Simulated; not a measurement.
Rn IV, 83 electrons, occupied as [Xe] 4f12 5d10 6s1 6p6 (not the ground configuration).

Calculated with a radial shooting solver on a logarithmic mesh with Libxc functionals: Dirac Kohn-Sham, PBE, spin-unpolarised, spherical densities, point nucleus; open shells are shared between the two j in proportion to 2j + 1.

Energy parts (hartree):
part                       energy
total                 -23601.2284
kinetic                28025.4194
electron-nucleus      -59974.5590
Hartree                 8768.3291
exchange-correlation    -420.4179

Orbitals (lengths in bohr, moments of r in powers of bohr; <r^-3> diverges for s and p1/2; r(90%) holds 90 % of the orbital's charge):
| orbital | occ. | eigenvalue (hartree) | <r^-3> | <1/r> | r(90%) | <r^2> |
|---|---|---|---|---|---|---|
| 1s1/2 | 2 | -3621.216 | - | 109.5 | 0.0277 | 0.0003148 |
| 2s1/2 | 2 | -661.3656 | - | 27.29 | 0.0984 | 0.004693 |
| 2p1/2 | 2 | -636.2225 | - | 27.21 | 0.0857 | 0.003278 |
| 2p3/2 | 4 | -535.1273 | 27690 | 21.08 | 0.0982 | 0.004454 |
| 3s1/2 | 2 | -164.7473 | - | 9.983 | 0.240 | 0.03035 |
| 3p1/2 | 2 | -153.3908 | - | 9.883 | 0.231 | 0.02747 |
| 3p3/2 | 4 | -130.5209 | 6674 | 8.274 | 0.255 | 0.03370 |
| 3d3/2 | 4 | -112.1678 | 1177 | 8.174 | 0.229 | 0.02553 |
| 3d5/2 | 6 | -107.3857 | 939.9 | 7.828 | 0.236 | 0.02721 |
| 4s1/2 | 2 | -41.50402 | - | 4.285 | 0.508 | 0.1420 |
| 4p1/2 | 2 | -36.50519 | - | 4.174 | 0.513 | 0.1428 |
| 4p3/2 | 4 | -30.66064 | 1722 | 3.622 | 0.561 | 0.1714 |
| 4d3/2 | 4 | -22.59841 | 281.5 | 3.439 | 0.575 | 0.1735 |
| 4d5/2 | 6 | -21.49938 | 219.5 | 3.319 | 0.590 | 0.1829 |
| 4f5/2 | 5.14286 | -11.01501 | 51.96 | 3.036 | 0.614 | 0.1825 |
| 4f7/2 | 6.85714 | -10.74260 | 49.09 | 2.991 | 0.621 | 0.1873 |
| 5s1/2 | 2 | -9.47928 | - | 1.877 | 1.06 | 0.6302 |
| 5p1/2 | 2 | -7.61574 | - | 1.767 | 1.12 | 0.6956 |
| 5p3/2 | 4 | -6.30699 | 383.5 | 1.563 | 1.23 | 0.8381 |
| 5d3/2 | 4 | -3.57681 | 49.99 | 1.339 | 1.45 | 1.112 |
| 5d5/2 | 6 | -3.38500 | 38.46 | 1.295 | 1.49 | 1.178 |
| 6s1/2 | 1 | -2.12002 | - | 0.7863 | 2.37 | 3.125 |
| 6p1/2 | 2 | -1.60162 | - | 0.6959 | 2.67 | 3.915 |
| 6p3/2 | 4 | -1.38613 | 62.37 | 0.6207 | 2.95 | 4.763 |

The highest occupied level is 6p3/2 at -37.719 eV. Summed over all electrons, <r^2> = 53.35 bohr^2, which gives a Langevin (diamagnetic) susceptibility term of -42.3 x 10^-6 cm^3/mol.

Run time: the run behind this took 0.21 s on one thread (processor not recorded).
